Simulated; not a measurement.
Cartesian coordinates in Å:
```
C -1.180 -0.227 -0.625
C 0.005 0.103 0.210
O -0.325 0.696 1.370
C 1.254 -0.168 -0.168
Br 2.716 0.276 0.937
H -1.741 0.683 -0.852
H -1.847 -0.898 -0.077
H -0.883 -0.704 -1.557
H 0.490 0.882 1.861
H 1.511 -0.644 -1.099
```

Charge 0, multiplicity 1.

List the CAM-B3LYP/def2-TZVPP orbital energies in eV (the Gaussian-basis code of the program). (An estimate is asked.)

The calculation gave: Occupied: -13141.20, -1702.67, -1534.45, -1534.36, -1534.35, -523.54, -281.01, -279.80, -279.09, -238.76, -179.74, -179.45, -179.44, -74.06, -73.98, -73.97, -73.74, -73.74, -31.64, -24.85, -23.46, -20.81, -18.46, -16.09, -14.71, -14.32, -13.12, -12.44, -12.29, -11.95, -10.66, -9.90, -7.88. Lowest empty: 1.47, 1.68, 2.03, 2.86, 3.12, 4.23, 4.35, 4.89.
